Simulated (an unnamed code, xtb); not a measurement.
## Isomers of C4H8GeO2 in order of energy

9 gas-phase structures of C4H8GeO2, from a drawn sample of its isomers (lower ones may exist). Each was relaxed with GFN2-xTB; where two conformers were screened, the lower at r2SCAN-D4/def2-SVP is listed:

A. `O=C(O)[C@@H]1C[CH2][GeH2]1`, a singlet
B. `C=C([O][GeH3])C(C)=O`, a singlet
C. `C[O][Ge@@H]1[CH]=CC[O]1`, a singlet
D. `O=CO[C@@H]1C[CH2][GeH2]1`, a singlet
E. `C=C[C@H]([GeH3])C(=O)O`, a singlet
F. `C/C(=[CH]/[GeH3])C(=O)O`, a singlet
G. `C=C([CH2][GeH3])C(=O)O`, a singlet
H. `O=C[C@@H]1C[O][GeH2][CH2]1`, a singlet
I. `O=C(O)C1[CH2][GeH2][CH2]1`, a singlet

Question: Estimate their order in r2SCAN-D4/def2-SVP energy at these geometries, lowest first.

Answer: Calculated order at r2SCAN-D4/def2-SVP: A (0.000), F (0.094), C (0.104), I (0.201), G (0.215), H (0.234), B (0.339), E (0.348), D (0.892) eV. Less than 1 kcal/mol parts F and C; I and G; G and H; B and E, so the order within those pairs means little. CCSD(T)/def2-SVP + ΔMP2/def2-TZVPP after further relaxation puts C lowest instead.

Energies above the lowest of each column, in eV; the last columns are at PBE0-D3(BJ)/def2-SVP geometries and were run for some of them only (a dash: not run or not comparable):

```tsv
structure	GFN2-xTB	HF/STO-3G	r2SCAN-D4/def2-SVP	PBE0-D3(BJ)/def2-SVP	CCSD(T)/def2-SVP + ΔMP2/def2-TZVPP
A	0.472	0.737	0.000	0.000	0.262
F	0.298	1.222	0.094	0.183	0.393
C	0.074	0.184	0.104	0.149	0.000
I	0.434	0.856	0.201	0.146	0.398
G	0.474	1.557	0.215	0.246	0.429
H	0.251	0.000	0.234	0.267	–
B	0.000	1.493	0.339	–	–
E	0.645	1.750	0.348	–	–
D	0.934	0.964	0.892	–	–
```

CCSD(T)/def2-SVP + ΔMP2/def2-TZVPP puts C lowest of those it was run on; GFN2-xTB picks B, HF/STO-3G picks H, r2SCAN-D4/def2-SVP picks A, PBE0-D3(BJ)/def2-SVP picks A. CCSD(T)/def2-SVP + ΔMP2/def2-TZVPP orders those it was run on as C (0.000), A (0.262), F (0.393), I (0.398), G (0.429) eV. Less than 1 kcal/mol parts F and I; I and G, so the order within those pairs means little. Flexible structures stand in one conformer each, not always the lowest. Frequencies (GFN2-xTB) were run for A, C, F, G, I alone. The ΔMP2 step shifts differences by up to 0.392 eV, which makes them less sure. ΔMP2 is the change of the MP2 energy from the smaller to the larger basis.

Over these structures GFN2-xTB departs from r2SCAN-D4/def2-SVP by 0.183 eV on average once a common shift is removed. The r2SCAN-D4/def2-SVP energy: about 2.4 s on a shared host (unnamed code).

Hardware used for the timed runs behind this: 4 threads of Arm Neoverse V1. The machines were shared with other jobs. The unnamed code was a development build.
